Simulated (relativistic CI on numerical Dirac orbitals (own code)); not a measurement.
Forbidden lines of At¹⁴⁺

Calculated at this level of theory: Dirac-Coulomb-Breit CI, KLI orbitals optimised for each configuration, model QED (radiative potential, 1s self-energy scaled to tabulated hydrogen-like ionisation energies), unscaled Slater integrals (own radial code, finite nucleus).

CI space (outside the closed core [Kr] 4d10 4f14): 5s²5p⁶5d³, 5s²5p⁶5d²5f, 5s²5p⁵5d⁴, 5s²5p⁶5d²6s, 5s²5p⁶5d²6p, 5s²5p⁶5d²5g, 5s5p⁶5d⁴, 5s²5p⁶5d5f6s, 5s²5p⁶5d6s6p, 5s²5p⁶5d²6d, 5s²5p⁶5d5f², 5s²5p⁶5f³, 5s²5p⁶5f²6s, 5s²5p⁶5f²6p, 5s²5p⁶5f²5g, 5s²5p⁶5d6s², 5s²5p⁶5f6s², 5s²5p⁶6s²6p, 5s²5p⁶5g6s², 5s²5p⁶5d5f6p, 5s²5p⁶5f6s6p, 5s²5p⁶5f6p², 5s²5p⁶5f5g6p, 5s²5p⁶5d6p², 5s²5p⁶6s6p², 5s²5p⁶6p³, 5s²5p⁶5g6p², 5s²5p⁶5d5g², 5s²5p⁶5f5g², 5s²5p⁶5g²6s, 5s²5p⁶5g²6p, 5s²5p⁶5g³. Double excitations out of closed p, d and f shells are left out; levels of such configurations are missing from the list, as are those of other unlisted configurations, and high levels can miss mixing partners. These lack a partner that the ground configuration has and come out too high: 5s²5p⁶5d²6d.

```tsv
λ vac (nm)	Lower	Upper	Type	A (s⁻¹)	log gf
103.96	5s²5p⁶5d³ ⁴F5/2 [2]	5s²5p⁶5d³ ²P3/2 [17]	M1	4.71e+02	-6.52
111.35	5s²5p⁶5d³ ⁴P5/2 [7]	5s²5p⁶5d³ ²D5/2 [19]	M1	3.89e+02	-6.36
117.06	5s²5p⁶5d³ ²G7/2 [8]	5s²5p⁶5d³ ²D5/2 [19]	M1	6.47e+02	-6.10
134.02	5s²5p⁶5d³ ⁴P3/2 [10]	5s²5p⁶5d³ ²D5/2 [19]	M1	1.33e+03	-5.67
151.19	5s²5p⁶5d³ ⁴F7/2 [4]	5s²5p⁶5d³ ²F7/2 [15]	M1	2.42e+02	-6.18
157.11	5s²5p⁶5d³ ⁴P3/2 [10]	5s²5p⁶5d³ ²D3/2 [18]	M1	7.73e+02	-5.94
159.59	5s²5p⁶5d³ ²D5/2 [13]	5s²5p⁶5d³ ²D5/2 [19]	M1	5.15e+02	-5.93
160.47	5s²5p⁶5d³ ²G9/2 [6]	5s²5p⁶5d³ ²F7/2 [15]	M1	3.19e+02	-6.01
163.97	5s²5p⁶5d³ ⁴F7/2 [4]	5s²5p⁶5d³ ²F5/2 [14]	M1	4.46e+02	-5.97
170.24	5s²5p⁶5d³ ⁴P3/2 [3]	5s²5p⁶5d³ ²D5/2 [13]	M1	6.81e+02	-5.75
174.58	5s²5p⁶5d³ ²F5/2 [14]	5s²5p⁶5d³ ²D5/2 [19]	M1	1.13e+03	-5.51
174.76	5s²5p⁶5d³ ⁴F5/2 [2]	5s²5p⁶5d³ ⁴P3/2 [10]	M1	8.78e+02	-5.79
179.83	5s²5p⁶5d³ ⁴F7/2 [4]	5s²5p⁶5d³ ²D5/2 [13]	M1	2.07e+02	-6.22
184.65	5s²5p⁶5d³ ⁴P5/2 [7]	5s²5p⁶5d³ ²P3/2 [17]	M1	9.61e+02	-5.71
191.84	5s²5p⁶5d³ ²F7/2 [15]	5s²5p⁶5d³ ²D5/2 [19]	M1	4.62e+02	-5.82
193.43	5s²5p⁶5d³ ²D5/2 [13]	5s²5p⁶5d³ ²D3/2 [18]	M1	1.19e+03	-5.57
199.04	5s²5p⁶5d³ ²G9/2 [6]	5s²5p⁶5d³ ²H11/2 [12]	M1	5.21e+02	-5.43
203.53	5s²5p⁶5d³ ²G7/2 [8]	5s²5p⁶5d³ ²G9/2 [16]	M1	1.50e+03	-5.03
213.73	5s²5p⁶5d³ ⁴P3/2 [3]	5s²5p⁶5d³ ⁴P3/2 [10]	M1	1.64e+03	-5.35
215.47	5s²5p⁶5d³ ⁴F5/2 [2]	5s²5p⁶5d³ ²G7/2 [8]	M1	1.64e+03	-5.04
227.00	5s²5p⁶5d³ ⁴P1/2 [5]	5s²5p⁶5d³ ²P1/2 [11]	M1	1.59e+03	-5.61
227.96	5s²5p⁶5d³ ⁴F9/2 [9]	5s²5p⁶5d³ ²G9/2 [16]	M1	1.11e+03	-5.06
242.47	5s²5p⁶5d³ ⁴F3/2 [1]	5s²5p⁶5d³ ⁴P3/2 [3]	M1	7.73e+02	-5.56
256.62	5s²5p⁶5d³ ⁴P3/2 [10]	5s²5p⁶5d³ ²P3/2 [17]	M1	4.63e+02	-5.74
262.40	5s²5p⁶5d³ ⁴F7/2 [4]	5s²5p⁶5d³ ⁴F9/2 [9]	M1	4.80e+02	-5.31
291.68	5s²5p⁶5d³ ²G9/2 [6]	5s²5p⁶5d³ ⁴F9/2 [9]	M1	6.66e+02	-5.07
304.47	5s²5p⁶5d³ ⁴F7/2 [4]	5s²5p⁶5d³ ²G7/2 [8]	M1	3.71e+02	-5.38
307.48	5s²5p⁶5d³ ⁴P5/2 [7]	5s²5p⁶5d³ ²F5/2 [14]	M1	3.75e+02	-5.50
316.47	5s²5p⁶5d³ ⁴P3/2 [3]	5s²5p⁶5d³ ⁴P5/2 [7]	M1	2.23e+02	-5.70
324.60	5s²5p⁶5d³ ⁴F3/2 [1]	5s²5p⁶5d³ ⁴F5/2 [2]	M1	8.59e+02	-5.09
```

Terms are leading LS components. Brackets give the number of a level in order of energy, since labels repeat. The list gives strong lines, with weight on those to low levels, among the lowest 200 of 1964 levels, so that lines to higher ones, which can be the strongest, are missing. Levels whose partners in the same complex of configurations lie outside the list can be far off, and so can their lines. Rates are taken at the computed energies, electric ones in the length gauge.

At this charge energies of transitions that change n are usually good to better than 1 %, and those within a shell (Δn = 0) to a few per cent. Terms inside the open d or f shell come out 10 to 20 % too wide with unscaled integrals. Levels and lines within the n = 5 or 6 shells can be off by up to 10 % or somewhat more, and those that change n by about 2 %, since core polarisation is missing.

LS names give the leading component of a level, which can be under half, so a name can repeat, a term be missing and a line seem to break the LS rules.

Cost: the calculation behind this took 5.5 s (wall time) on one thread of Arm Neoverse N1. The host was shared with other jobs.
